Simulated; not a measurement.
All-electron atom: Cm in [Rn] 5f(5/2: 6, 7/2: 1) 6d(3/2: 1, 5/2: 0) 7s1 7p(1/2: 1, 3/2: 0) (not the ground configuration). All-electron calculation, Dirac Kohn-Sham, PBE, spin-unpolarised, spherical densities, finite nucleus; Fermi nuclear charge, rms radius 5.8153 fm. Program: a radial shooting solver on a logarithmic mesh with Libxc functionals. Some entries of the table are withheld. Estimate them.

orbital,occ.,eigenvalue (hartree),<r^2> (bohr^2)
1s1/2,2,-4717.214,0.0002319
2s1/2,2,-895.6751,0.003390
2p1/2,2,-866.0693,(1)
2p3/2,4,-691.9133,(2)
3s1/2,2,-229.2880,0.02196
3p1/2,2,(3),0.01961
3p3/2,4,(4),0.02568
3d3/2,4,-153.0872,0.01916
3d5/2,6,-145.0582,0.02076
4s1/2,2,(5),0.1009
4p1/2,2,-53.63311,0.09998
4p3/2,4,-42.82821,0.1265
4d3/2,4,-32.73969,0.1245
4d5/2,6,-30.78154,0.1327
4f5/2,6,-17.49918,0.1232
4f7/2,8,-16.97052,0.1271
5s1/2,2,-13.66288,0.4220
5p1/2,2,-11.11594,(6)
5p3/2,4,-8.42784,(7)
5d3/2,4,-4.68080,0.7087
5d5/2,6,-4.27934,0.7592
6s1/2,2,-2.06719,2.037
6p1/2,2,-1.31413,2.545
6p3/2,4,-0.88035,3.488
5f5/2,6,-0.29482,1.835
5f7/2,1,-0.24402,1.978
7s1/2,1,-0.18714,16.27
6d3/2,1,-0.11313,10.63
6d5/2,0,-0.09106,12.61
7p1/2,1,-0.07722,29.05
7p3/2,0,-0.05124,41.52

Answer. 
(1) 2p1/2 <r^2> (bohr^2): 0.002309
(2) 2p3/2 <r^2> (bohr^2): 0.003469
(3) 3p1/2 eigenvalue (hartree): -215.5354
(4) 3p3/2 eigenvalue (hartree): -174.9614
(5) 4s1/2 eigenvalue (hartree): -59.96434
(6) 5p1/2 <r^2> (bohr^2): 0.4534
(7) 5p3/2 <r^2> (bohr^2): 0.5738

The run behind this took 0.2 s of wall time on one thread (processor not recorded).
